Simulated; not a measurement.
Species: the neodymium ion Nd2+. Configuration: [Kr] 4d10 4f4 5s2 5p5.5 5f0.5 (fractional occupations, a model configuration).

Method: scalar-relativistic Kohn-Sham, PBEsol, spin-polarised, spherical densities, point nucleus; open shells are filled with parallel spins first (spin-orbit coupling, left out, can overturn this in heavy ions); computed with a radial shooting solver on a logarithmic mesh with Libxc functionals.

Energy parts (hartree):
total: -9619.3909
kinetic: 10237.9585
electron-nucleus: -23332.5534
Hartree: 3693.4837
exchange-correlation: -218.2798

Orbitals (lengths in bohr, moments of r in powers of bohr; r(max) is where P^2 peaks; r(90%) holds 90 % of the orbital's charge):
orbital	occ.	eigenvalue (hartree)	r(max)	<r^4>	<r>	r(90%)
1s up	1	-1594.972	0.01510	1.527e-06	0.02363	0.0427
1s down	1	-1594.971	0.01510	1.527e-06	0.02363	0.0427
2s up	1	-258.4962	0.08552	0.0002489	0.1010	0.156
2s down	1	-258.4950	0.08552	0.0002489	0.1010	0.156
2p up	3	-231.1717	0.06893	0.0001833	0.08881	0.145
2p down	3	-231.1703	0.06893	0.0001833	0.08881	0.145
3s up	1	-56.55995	0.2439	0.009951	0.2665	0.391
3s down	1	-56.51822	0.2438	0.009930	0.2664	0.391
3p up	3	-47.94371	0.2388	0.01040	0.2647	0.396
3p down	3	-47.90209	0.2388	0.01037	0.2645	0.396
3d up	5	-35.98174	0.1961	0.008503	0.2419	0.378
3d down	5	-35.94922	0.1960	0.008470	0.2417	0.377
4s up	1	-11.77153	0.5653	0.2530	0.6078	0.873
4s down	1	-11.66162	0.5651	0.2525	0.6075	0.873
4p up	3	-8.95093	0.5902	0.3329	0.6438	0.937
4p down	3	-8.84017	0.5899	0.3323	0.6434	0.936
4d up	5	-4.94318	0.6191	0.5531	0.7080	1.07
4d down	5	-4.83095	0.6186	0.5540	0.7077	1.06
5s up	1	-2.13758	1.314	8.283	1.456	2.09
5s down	1	-2.05275	1.322	8.661	1.470	2.11
5p up	3	-1.44385	1.484	15.37	1.680	2.44
5p down	2.5	-1.37393	1.499	16.41	1.705	2.48
4f up	4	-0.71818	0.6633	5.627	1.043	1.81
4f down	0	-0.61477	0.6641	7.252	1.082	1.91
5f up	0.5	-0.20591	5.942	3069	6.413	9.24

The highest occupied level is 5f up at -5.603 eV. The configuration is held as typed, so some empty levels lie below it. Summed over all electrons, <r^2> = 62.14 bohr^2, which gives a Langevin (diamagnetic) susceptibility term of -49.2 x 10^-6 cm^3/mol.

The calculation behind this needed 0.31 s of wall time on one thread (processor not recorded).
